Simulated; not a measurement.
The numbers below are computed, except where a source is named.
Neutral curium, configuration [Rn] 5f6 6d2 7p2 (not the ground configuration). Code: a radial shooting solver on a logarithmic mesh with Libxc functionals. Model: Dirac Kohn-Sham, PBE, spin-unpolarised, spherical densities, finite nucleus; open shells fill j = l - 1/2 first; Fermi nuclear charge, rms radius 5.8153 fm.

Normalised radial functions P(r) = r R(r) (large component), r in bohr:

```
   r/bohr * 6p1/2, o 6p3/2, + 5f5/2 (the largest magnitude, 0.994, reaches the edge; | marks zero, & curves that meet)
 0.001648                             &*
 0.002685                             &*
 0.004373                             +o*
 0.007124                             +o *
   0.0117                             + o *
  0.01906                             +   o*
  0.03105                             +   *o
  0.05058                            *|+o
   0.0824                      * o    |   +
   0.1342                        o  * |         +
   0.2204                             |      o  *   +
   0.3591                          *  | o +
    0.585           +    &            |
   0.9529  +                          |       o       *
    1.552            +                |                        &
    2.549                       +     |       *   o
    4.153                            +|*o
    6.765                             &
    11.02                             &
```

6p1/2: eigenvalue -39.411 eV, 4 radial nodes at r = 0.0486, 0.144, 0.334, 0.747 bohr, <r> = 1.48 bohr, 90 % of the charge inside 2.13 bohr. 6p3/2: eigenvalue -27.020 eV, 4 radial nodes at r = 0.0591, 0.165, 0.377, 0.843 bohr, <r> = 1.72 bohr, 90 % of the charge inside 2.48 bohr. 5f5/2: eigenvalue -12.609 eV, 1 radial node at r = 0.398 bohr, <r> = 1.17 bohr, 90 % of the charge inside 1.85 bohr.

Cost: the run behind this took 0.22 s on one thread of AMD EPYC 7R43. The host was shared, so the time is rough.
